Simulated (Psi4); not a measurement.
Input for Psi4 (acetaldehyde with one methyl C–H bond stretched to 1.25 times its relaxed length):
```
memory 2 GB

molecule mol {
0 1
  O     1.206726    0.366445    0.006425
  C     0.012482    0.452287    0.003270
  H    -0.488522    1.441926    0.008759
  C    -0.943930   -0.697041   -0.007958
  H    -0.410360   -1.643669   -0.013036
  H    -1.746379   -0.621892    1.088349
  H    -1.580345   -0.624370   -0.888089
}

set basis cc-pvdz
set reference rhf
set stability_analysis check
set scf_type pk

energy('scf')
print_variables()
```

Question: What does this run give for the nuclear repulsion energy, total energy, dipole moment, number of basis functions?

Answer: 
The nuclear repulsion energy comes out as 69.1876 Eh and the total energy is -152.8992 Eh. The dipole moment is 2.86 D and the number of basis functions comes out as 62.
